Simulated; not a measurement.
Ionisation ladder of hassium, from Hs4+ to Hs13+. Each ion is in the ground configuration listed by NIST, and IE = E(next ion) - E(this ion). Calculated with a radial shooting solver on a logarithmic mesh with Libxc functionals: non-relativistic Kohn-Sham, PBEsol, spin-polarised, spherical densities, point nucleus; open shells are filled with parallel spins first (spin-orbit coupling, left out, can overturn this in heavy ions); relativity is left out, which matters for an element this heavy.

| species | configuration | E (hartree) | IE, Delta-SCF (eV) | <r> HOMO (bohr) | IE, NIST (eV) | kind | error (eV) |
|---|---|---|---|---|---|---|---|
| Hs4+ | [Rn] 5f14 6d4 | -37549.7083 | 53.448 | 1.72 | 51.2 | semi-emp. | +2.248 |
| Hs5+ | [Rn] 5f14 6d3 | -37547.7441 | 66.225 | 1.66 | 64.0 | semi-emp. | +2.225 |
| Hs6+ | [Rn] 5f14 6d2 | -37545.3104 | 79.480 | 1.61 | 78.1 | semi-emp. | +1.380 |
| Hs7+ | [Rn] 5f14 6d1 | -37542.3896 | 93.132 | 1.57 | 91.7 | semi-emp. | +1.432 |
| Hs8+ | [Rn] 5f14 | -37538.9670 | 176.71 | 1.30 | 160 | theory | +16.8 |
| Hs9+ | [Rn] 5f13 | -37532.4730 | 201.80 | 1.28 | 174 | theory | +27.9 |
| Hs10+ | [Rn] 5f12 | -37525.0569 | 227.64 | 1.25 | 206 | theory | +21.5 |
| Hs11+ | [Rn] 5f11 | -37516.6911 | 254.19 | 1.22 | 227 | theory | +27.2 |
| Hs12+ | [Rn] 5f10 | -37507.3498 | 281.40 | 1.20 | 258 | theory | +23.4 |
| Hs13+ | [Rn] 5f9 | -37497.0085 | 309.25 | 1.18 | 285 | theory | +24.2 |

Reference values: NIST Atomic Spectra Database (exp. = measured, semi-emp. = semi-empirical, theory = theoretical value adopted there). The ionisation energy per charge of the ion left behind rises most, in proportion, at Hs8+ ([Rn] 5f14), from 11.642 to 19.634 eV. Against the entries that are not theoretical the mean signed error is +2.8 % and the largest +4.4 %. Relativity is left out here, which matters for elements this heavy. Open shells are spherical and high-spin; term and fine-structure splittings are not resolved.

Cost: 11 timed runs behind this needed 0.18 to 2.5 s of wall time each (median 0.19 s), on one thread (processor not recorded).
